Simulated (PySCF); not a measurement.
## Rf(95+): ionisation energy

Rf(95+) [He] 2s2 2p5 (2P) → Rf(96+) [He] 2s2 2p4 (3P), as a difference of total energies. All numbers are calculated (PySCF 2.14, scalar relativity by spin-free X2C-1e, in an uncontracted even-tempered set (17 s from 91 bohr⁻², ratio 2.2; 14 p from 120 bohr⁻², ratio 2.2; 5 d from 450 bohr⁻², ratio 2.4; 5 f from 670 bohr⁻², ratio 2.4; 4 g from 1000 bohr⁻², ratio 2.4)). Correlated levels: nothing frozen; virtual orbitals above 40 to 60 times the deepest correlated orbital energy dropped. The calculations carry no spin-orbit coupling.

```json
{"method": "UHF", "ionisation energy (eV)": "35591.6"}
{"method": "LDA", "ionisation energy (eV)": "35580.1"}
{"method": "PBE", "ionisation energy (eV)": "35589.9"}
{"method": "PBE0", "ionisation energy (eV)": "35590.8"}
{"method": "r2SCAN", "ionisation energy (eV)": "35599.7"}
{"method": "B2PLYP", "ionisation energy (eV)": "35593.0"}
{"method": "M06-L", "ionisation energy (eV)": "35597.9"}
{"method": "MP2 (all electrons)", "ionisation energy (eV)": "35593.8"}
{"method": "SCS-MP2 (all electrons)", "ionisation energy (eV)": "35593.7"}
```

How much does correlation contribute at MP2 (all electrons)?

35593.8 − (35591.6) = 2.2 eV, measured against UHF.

Spin-orbit coupling is strong in these open shells (close to jj coupling). The scalar numbers leave it out and a first-order estimate fails, so it can dominate the gap to the real levels.

For this ion Breit and QED terms and the two-electron picture change, all absent here, outweigh the differences among the correlated methods.

For comparison: 33600 ± 400 eV (theoretical estimate listed by NIST; NIST Atomic Spectra Database, ionization energies).
